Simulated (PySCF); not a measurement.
# A survey of 29Si NMR shifts

PySCF 2.14 calculation with structure optimised with GFN2-xTB and shieldings: GIAO PBE0/pcSseg-1; in vacuum, one averaged value for each set of equivalent atoms, one computed conformer, no relativistic terms.

Shieldings were converted by a linear fit to measured shifts: 29Si (scatter 8.9 ppm rms, 25.8 ppm with the 6 outliers that the fit left out vs TMS, solution or neat liquid). A few per cent of atoms miss by over 2 rms, more outside the fitted compound classes.

Give the 29Si shifts of `N#C[Si]1(C(Cl)Cl)[SiH2]C[SiH2]1`, `CC[Si](C)(C)O[SiH]1CC1`, `C/C=C(\O[SiH3])C(C)(C)[SiH3]`, `CC(C)O[C@H](O[SiH3])[SiH2]Cl`, `C=CC[Si@@H](P)C([SiH3])[SiH3]`, `COC(=O)c1pcnn1[SiH3]`.

Results:


| compound | environment | δ (ppm) |
| --- | --- | --- |
| [N:1]#[C:2][Si:3]1([CH:4]([Cl:5])[Cl:6])[SiH2:7][CH2:8][SiH2:9]1 | Si3: silicon bonded to 2 C, 2 Si, in a 4-membered ring | -13.4 |
| [N:1]#[C:2][Si:3]1([CH:4]([Cl:5])[Cl:6])[SiH2:7][CH2:8][SiH2:9]1 | Si7/9: silicon bonded to C, Si, 2 H, in a 4-membered ring (×2) | -41.5 |
| [CH3:1][CH2:2][Si:3]([CH3:4])([CH3:5])[O:6][SiH:7]1[CH2:8][CH2:9]1 | Si3: silicon bonded to 3 C, O | 5.2 |
| [CH3:1][CH2:2][Si:3]([CH3:4])([CH3:5])[O:6][SiH:7]1[CH2:8][CH2:9]1 | Si7: silicon bonded to 2 C, O, H, in a 3-membered ring | -75.2 |
| [CH3:1]/[CH:2]=[C:3](\[O:4][SiH3:5])[C:6]([CH3:7])([CH3:8])[SiH3:9] | Si5: silicon bonded to O, 3 H | -38.8 |
| [CH3:1]/[CH:2]=[C:3](\[O:4][SiH3:5])[C:6]([CH3:7])([CH3:8])[SiH3:9] | Si9: silicon bonded to C, 3 H | -49.4 |
| [CH3:1][CH:2]([CH3:3])[O:4][C@H:5]([O:6][SiH3:7])[SiH2:8][Cl:9] | Si8: silicon bonded to C, Cl, 2 H | -29.8 |
| [CH3:1][CH:2]([CH3:3])[O:4][C@H:5]([O:6][SiH3:7])[SiH2:8][Cl:9] | Si7: silicon bonded to O, 3 H | -42.1 |
| [CH2:1]=[CH:2][CH2:3][Si@@H:4]([PH2:5])[CH:6]([SiH3:7])[SiH3:8] | Si4: silicon bonded to 2 C, P, H | -21.7 |
| [CH2:1]=[CH:2][CH2:3][Si@@H:4]([PH2:5])[CH:6]([SiH3:7])[SiH3:8] | Si8: silicon bonded to C, 3 H | -66.0 |
| [CH2:1]=[CH:2][CH2:3][Si@@H:4]([PH2:5])[CH:6]([SiH3:7])[SiH3:8] | Si7: silicon bonded to C, 3 H | -66.2 |
| COC(=O)c1pcnn1[SiH3] | silicon bonded to N, 3 H | -48.8 |

Run times: 6 timed runs behind this (PBE0/pcSseg-1 NMR shielding; inputs of 16 to 25 atoms) took 49 s to 3 min of wall time each (median 86 s), on one thread of various Arm Neoverse and Intel Xeon processors (where recorded). Some hosts were shared, so the times are rough.
